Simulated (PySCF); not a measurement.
# Relativistic effects on the NMR shieldings of W(CO)6 ([O+]#[C-]->[W](<-[C-]#[O+])(<-[C-]#[O+])(<-[C-]#[O+])(<-[C-]#[O+])<-[C-]#[O+], C$_{6}$O$_{6}$W)

Geometry:
| atom | x (Å) | y (Å) | z (Å) |
| --- | --- | --- | --- |
| W1 | 0.001 | 0.000 | 0.000 |
| C2 | -0.010 | -0.003 | 2.010 |
| O3 | -0.018 | -0.005 | 3.147 |
| C4 | 0.010 | 0.004 | -2.011 |
| O5 | 0.016 | 0.008 | -3.147 |
| C6 | 2.011 | 0.008 | 0.006 |
| O7 | 3.148 | 0.014 | 0.008 |
| C8 | -2.010 | -0.009 | -0.008 |
| O9 | -3.147 | -0.015 | -0.012 |
| C10 | -0.010 | 2.010 | 0.003 |
| O11 | -0.017 | 3.147 | 0.006 |
| C12 | 0.011 | -2.010 | -0.001 |
| O13 | 0.016 | -3.147 | 0.000 |

Calculated values (PySCF integrals, density fitting): GIAO shieldings, PBE0/x2c-SVPall-2c (x2c-SVPall-2c with s functions decontracted on W), IEF-PCM dichloromethane, finite nuclei, GFN2-xTB geometry. The geometry comes from tight binding, so the shape of the complex may be an artefact.

Equivalent atoms are averaged.

Isotropic shieldings, spin-free X2C:
| atoms | σ (ppm) |
| --- | --- |
| W1 | 5483 |
| O3/O5/O7/O9/O11/O13 | -19.5 |
| C2/C4/C6/C8/C10/C12 | 0.9 |

(1) Give the shieldings of the two-component calculation and the changes.

(2) How much does spin–orbit coupling lower the total energy, and what happens to the HOMO–LUMO gap?

Results:

(1) 
| atoms | place against the nearest atom past Zn | spin change | σ, full (ppm) |
| --- | --- | --- | --- |
| W1 | itself | +3684 | 9167 |
| O3/O5/O7/O9/O11/O13 | 2 bonds away | -2.7 | -22.2 |
| C2/C4/C6/C8/C10/C12 | bonded | +14.5 | 15.4 |

Spin change: spin–orbit X2C less spin-free X2C; at a heavy nucleus it also holds the spin-dependent field terms, which shield all compounds of the element alike (a few ppm at F already). At C2/C4/C6/C8/C10/C12 (bonded): shielded by 14.5 ppm, so its chemical shift falls against a spin-free estimate.

(2) With screened-nuclear spin–orbit coupling the energy falls by 321.0 eV, nearly all of it in the cores of the heavy atoms; the gap goes from 5.51 to 5.35 eV.

Of two timed runs behind this (inputs of 13 atoms), the shorter took 3.7 min of wall time and the longer 12 min, on one thread of Arm Neoverse V2. The hosts were shared, so the times are rough.
